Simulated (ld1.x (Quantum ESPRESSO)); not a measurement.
## Pseudopotential generation for Cm: TM, BP86, scalar-relativistic.

* Element: curium
* Generator: ld1.x (Quantum ESPRESSO) 7.5
* Type: norm-conserving Troullier–Martins (Kleinman–Bylander form)
* Functional: BP86
* Relativity: scalar-relativistic
* Frozen core: [Rn]
* Valence charge: 10
* Reference configuration: 5f6 6d2 7s2 7p0
* Partial waves: 7s (bound): rc 3.35 bohr; 7p (bound, empty): rc 3.30 bohr; 5f (bound): rc 0.95 bohr; 6d (bound): rc 3.35 bohr
* Local potential: the d channel
* Core correction: a·sin(br)/r model core inside 0.65 bohr

Q: Does the generator finish with these settings?

A: Yes, a potential is produced and its reference levels are reproduced.

Q: Estimate the cutoffs (Ry, on a coarse ladder) from which the occupation-weighted sum of valence levels, in a spherical-Bessel basis at the reference potential, stays within 10 and 1 mRy of its value at 400 Ry.

A: 200 Ry and 230 Ry.

Q: Does the potential have ghost states?

A: Ghost state, extra bound levels that the all-electron valence spectrum of the same l lacks: s at -13.2 eV. A true bound ghost makes a file unfit for plane-wave use.

Q: Which valence shell sets the plane-wave cutoff?

A: 5f: its level needs 230 Ry to come within 1 mRy, against 15 Ry for 6d.

Its largest configuration-test error is -759 meV (5f7 6d1 7s0 7p0). 4 of 7 tests not solved or not reliable. Not counted: 5f7 6d2 7s1 7p0 (solver errors, printed error -727 eV); 5f7 6d1 7s2 7p0 (solver errors, printed error -719 eV); 5f7 6d1 7s1.5 7p0 (solver errors, printed error -715 eV); 1 more.

Timing: the calculation behind this took 4.1 s of wall time on one thread (processor not recorded).
